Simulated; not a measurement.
`[CH3][Al]1[SiH2][SiH2]1`. The species carries charge 0 and has multiplicity 1.

Cartesian coordinates in Å:
```
C 1.155 1.029 1.894
Al 0.251 0.200 0.382
Si -1.761 -0.625 -0.660
Si 0.252 -0.740 -1.838
H 2.229 0.832 1.894
H 0.732 0.668 2.837
H 1.005 2.113 1.868
H -3.108 -0.226 -1.160
H -1.870 -1.931 0.069
H 0.786 -1.858 -2.667
H 0.331 0.538 -2.619
```

Task: List the harmonic frequencies (cm⁻¹, unscaled) at PBE0-D4/def2-TZVP. (Best estimate.)

Result: the program gave: 10i, 96, 126, 165, 266, 321, 340, 445, 459, 515, 599, 632, 645, 676, 692, 884, 907, 1206, 1432, 1436, 2145, 2150, 2188, 2190, 3039, 3119, 3141.

Wall times of runs on this molecule (11 atoms): PBE0-D4/def2-TZVP relaxation, 33 s; PBE0-D4/def2-TZVP vibrational analysis, 3.6 min. They ran on 2 threads of Arm Neoverse V2. The hosts were shared, and the program was a development build.
